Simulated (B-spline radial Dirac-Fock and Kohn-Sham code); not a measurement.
# Ra⁷⁷⁺: scattering cross sections and density moments

System: Ra⁷⁷⁺, configuration [Ne] 3s1.

Input file task.json (cfg lists n, l and occupation; rrms is the nuclear radius in fm):

```json
{"items": [{
  "Z": 88,
  "q": 77,
  "cfg": [[1, 0, 2], [2, 0, 2], [2, 1, 6], [3, 0, 1]],
  "A": 226,
  "rrms": 5.7211,
  "do": ["scatter"],
  "s": [0.0, 0.05, 0.1, 0.15, 0.2, 0.25, 0.3, 0.35, 0.4, 0.45, 0.5, 0.6, 0.7, 0.8, 0.9, 1.0, 1.1, 1.2, 1.4, 1.6, 1.8, 2.0, 2.5, 3.0, 3.5, 4.0, 5.0, 6.0],
  "pz": [0, 0.1, 0.2, 0.3, 0.4, 0.5, 0.6, 0.8, 1.0, 1.2, 1.4, 1.6, 1.8, 2.0, 2.5, 3.0, 4.0, 5.0, 7.0, 10.0, 15.0, 20.0, 30.0, 40.0, 60.0, 100.0],
  "hv_scatter": [1000, 10000, 20000, 30000, 50000, 100000, 500000, 1000000]
}]}
```

Run with: `python xray_run.py task.json out`

Method: Dirac-Fock orbitals of the configuration average with a finite nucleus. Computed with a radial finite-basis atomic code.

| Quantity | Value |
| --- | --- |
| Sum of ⟨r⟩ | 0.6212 bohr |
| Sum of ⟨r²⟩ | 0.05530 bohr² |
| Sum of ⟨1/r⟩ | 441.41 per bohr |
| Langevin diamagnetic susceptibility | -0.0438 × 10⁻⁶ cm³/mol |
| Lamb shielding (α²/3)Σ⟨1/r⟩ | 7835 ppm |

Coherent scattering is the Thomson cross section weighted by f₀², without anomalous dispersion; incoherent scattering is Klein-Nishina weighted by S. The Lamb formula is the non-relativistic shielding expression. Electron correlation is left out. A dash stands where the photon energy is too low for the impulse approximation behind that column.

```tsv
hν (keV)	coherent (b)	incoherent (b)	incoherent per electron (b)
1	80.48	–	–
10	78.61	–	–
20	73.52	–	–
30	66.55	–	–
50	51.77	1.350	0.123
100	26.50	2.392	0.217
500	2.136	2.763	0.251
1000	0.5930	2.188	0.199
```

Incoherent scattering overtakes coherent scattering between 100 and 500 keV.
